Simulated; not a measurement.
In(Cl)(OH)(OMe) (CH4ClInO2), SMILES C[O][In]([OH])[Cl].

Coordinates come from a PBE0-D3(BJ)/def2-SVP optimisation. The structure was generated by enumeration; whether it is a known compound was not checked. The def2 effective core potentials stand for the cores of In; spin–orbit coupling is left out. The values are those of a single conformer.

Two levels are set side by side: PBE/def2-SVPD and PBE0/def2-SVPD. Energy differences of separate SCF runs at the same geometry; the states with an electron removed or added have multiplicity 2 and 2. Differences are taken from unrounded values.

```csv
quantity,PBE0,PBE,PBE minus PBE0
vertical ionisation energy (eV),10.18,9.74,-0.44
vertical electron affinity (eV),0.86,0.97,0.11
vertical singlet–triplet gap (eV),4.13,3.61,-0.52
```
